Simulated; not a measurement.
Results of a calculation; reference values are marked as such.
Species: Bk III. Configuration: [Rn] 5f9. Code: a radial shooting solver on a logarithmic mesh with Libxc functionals. Model: non-relativistic Kohn-Sham, PBE, spin-polarised, spherical densities, point nucleus; open shells are filled with parallel spins first (spin-orbit coupling, left out, can overturn this in heavy ions); relativity is left out, which matters for an element this heavy.

Unscreened Slater integrals over Kohn-Sham orbitals (eV). They are taken over the spin-up orbitals.

| integral | value |
|---|---|
| F0(5f,5f) | 22.389 |
| F2(5f,5f) | 11.136 |
| F4(5f,5f) | 7.2766 |
| F6(5f,5f) | 5.3452 |
| F0(5f,6p) | 16.151 |
| F2(5f,6p) | 6.5586 |
| G2(5f,6p) | 3.7141 |
| G4(5f,6p) | 2.8166 |
| F0(5f,6s) | 17.617 |
| G3(5f,6s) | 4.0831 |
| F0(6p,6p) | 13.856 |
| F2(6p,6p) | 7.5894 |
| F0(6p,6s) | 14.626 |
| G1(6p,6s) | 10.054 |
| F0(6s,6s) | 15.578 |

Derived for the open shells (J is the average intra-shell exchange parameter used in DFT+U). 5f: F4/F2 = 0.653, F6/F2 = 0.480, J = (286 F2 + 195 F4 + 250 F6)/6435 = 0.9231 eV.

The run behind this took 0.29 s of wall time on one thread (processor not recorded).
